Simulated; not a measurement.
All-electron atom: Po LXXVII in [He] 2s2 2p4 (the NIST ground configuration).

All-electron calculation, scalar-relativistic Kohn-Sham, BLYP, spin-polarised, spherical densities, finite nucleus; open shells are filled with parallel spins first (spin-orbit coupling, left out, can overturn this in heavy ions); Fermi nuclear charge, rms radius 5.5628 fm. Program: a radial shooting solver on a logarithmic mesh with Libxc functionals.

Energy parts (hartree):
part                       energy
total                 -13100.1211
kinetic                15752.2772
electron-nucleus      -29365.9811
Hartree                  647.6994
exchange-correlation    -134.1165

Orbitals (lengths in bohr, moments of r in powers of bohr; r(max) is where P^2 peaks):
| orbital | occ. | eigenvalue (hartree) | r(max) | <r^4> |
|---|---|---|---|---|
| 1s up | 1 | -3731.846 | 0.009475 | 3.108e-07 |
| 1s down | 1 | -3730.449 | 0.009472 | 3.103e-07 |
| 2s up | 1 | -896.9635 | 0.05451 | 0.00004006 |
| 2s down | 1 | -894.6524 | 0.05454 | 0.00004023 |
| 2p up | 3 | -809.8052 | 0.04531 | 0.00003243 |
| 2p down | 1 | -807.1500 | 0.04536 | 0.00003264 |

The highest occupied level is 2p down at -21964 eV. The electron density at the nucleus is 3.388e+06 e/bohr^3 (large components only). The spin density at the nucleus is -387.2 e/bohr^3 (1s -990.2, 2s 603.0). Spin moment in Bohr magnetons: 2. The density falls to 0.001 e/bohr^3 at r = 0.27 bohr. For comparison, the ionisation energy in NIST's Atomic Spectra Database is 21470 eV (theoretical). In exact Kohn-Sham theory the highest level is minus the ionisation energy; the functional's error, spin-orbit coupling or QED terms that a run lacks, the filling of open shells and the uncertainty of a tabulated value can all part the two. Summed over all electrons, <r^2> = 0.02668 bohr^2, which gives a Langevin (diamagnetic) susceptibility term of -0.0211 x 10^-6 cm^3/mol.

Time and hardware: the calculation behind this took 0.08 s of wall time on one thread (processor not recorded).
